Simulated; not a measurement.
W+, 73 electrons, occupied as [Xe] 4f14 5d4 6s1. Method: non-relativistic Kohn-Sham, exchange-only LDA, spin-polarised, spherical densities, point nucleus; open shells are filled with parallel spins first (spin-orbit coupling, left out, can overturn this in heavy ions); relativity is left out, which matters for an element this heavy; computed with a radial shooting solver on a logarithmic mesh with Libxc functionals.

Unscreened Slater integrals over Kohn-Sham orbitals (eV). They are taken over the spin-up orbitals.

integral     value
F0(6s,6s)   7.6751
F0(6s,5d)   9.0220
G2(6s,5d)   2.1589
F0(6s,5p)   9.5638
G1(6s,5p)  0.65329
F0(6s,4f)   10.107
G3(6s,4f)  0.26181
F0(5d,5d)   12.833
F2(5d,5d)   6.5243
F4(5d,5d)   4.2555
F0(5d,5p)   14.990
F2(5d,5p)   7.1983
G1(5d,5p)   8.6160
G3(5d,5p)   5.2745
F0(5d,4f)   16.882
F2(5d,4f)   3.5900
F4(5d,4f)   1.6357
G1(5d,4f)   1.2844
G3(5d,4f)   1.1344
G5(5d,4f)  0.88721
F0(5p,5p)   18.813
F2(5p,5p)   10.120
F0(5p,4f)   23.285
F2(5p,4f)   6.9890
G2(5p,4f)   2.8264
G4(5p,4f)   2.3265
F0(4f,4f)   42.415
F2(4f,4f)   20.580
F4(4f,4f)   12.999
F6(4f,4f)   9.3773

Derived for the open shells (J is the average intra-shell exchange parameter used in DFT+U). 5d: Racah B = F2/49 - 5 F4/441 = 0.08490 eV, C = 35 F4/441 = 0.3377 eV, C/B = 3.98, F4/F2 = 0.652, J = (F2 + F4)/14 = 0.7700 eV.

The run behind this needed 0.24 s of wall time on one thread (processor not recorded).
